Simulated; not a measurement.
Reactions of C2H4BClS (`BSC(=C)Cl`).

Computed with an electronic-structure code on PBE0-D4/def2-TZVP structures; ΔE is electronic, products minus reactants. CCSD(T)/CBS is the MP2 limit (def2-TZVPP, def2-QZVPP) plus CCSD(T) − MP2 in def2-TZVPP, frozen cores. This one scheme is used for every species. Functionals use def2-TZVPP. B3LYP here is the variant with VWN-RPA as its local correlation; programs differ in this. Elements past krypton have def2 core potentials. For Se, Te outer-core shells are correlated without core-valence functions, which leaves a few kJ/mol of doubt a bond. Scalar relativity is left out up to krypton. One conformer a species, not always the lowest.

| reaction | MP2/CBS(def2) (kcal/mol) | PBE0-D4 (kcal/mol) | B3LYP-D4 (kcal/mol) |
| --- | --- | --- | --- |
| `BSC(=C)Cl` + NH₃ → `BN` + `C=C(S)Cl` | -9.8 | -10.3 | -11.7 |
| `BSC(=C)Cl` + `[SiH3][SeH]` → `B[SeH]` + `C=C(Cl)S[SiH3]` | 2.2 | 3.2 | 2.9 |
| `BSC(=C)Cl` + H–F → `BF` + `C=C(S)Cl` | -8.3 | -8.6 | -11.4 |
| `BSC(=C)Cl` + `CN[SiH2]F` → `BN(C)[SiH2]F` + `C=C(S)Cl` | -8.6 | -7.4 | -8.7 |
| `BSC(=C)Cl` + H₂ → BH₃ + `C=C(S)Cl` | 22.4 | 22.3 | 20.9 |
| `BSC(=C)Cl` + H₂Te → `C=C(Cl)[TeH]` + `BS` | -3.1 | -0.1 | -0.9 |
| `BSC(=C)Cl` + `Cl[SiH2][SeH]` → `B[Se][SiH2]Cl` + `C=C(S)Cl` | 1.4 | 2.6 | 2.6 |
| `BSC(=C)Cl` + H₂ → `C=CCl` + `BS` | -12.4 | -14.8 | -15.1 |
| `BSC(=C)Cl` + `CC=N` → `BN=CC` + `C=C(S)Cl` | -4.3 | -6.2 | -7.8 |

Give the CCSD(T)/CBS values in the same order. (Estimate.)

The program gave: -10.5, 2.3, -9.5, -9.0, 20.7, -2.5, 1.5, -15.4, -4.6 kcal/mol.

Largest T1 diagnostic: 0.015, for `BN=CC`.

Wall-clock times of runs on species here (2 to 12 atoms): PBE0-D4/def2-TZVPP single point (21 runs), 0.05 to 3.8 s each; PBE0-D4/def2-TZVP vibrational analysis (18 runs), 0.15 s to 3.2 min each. They ran on 2 to 4 threads of various AMD EPYC, Arm Neoverse and Intel Xeon processors (where recorded). Some hosts were shared with other jobs. The program was a development build.
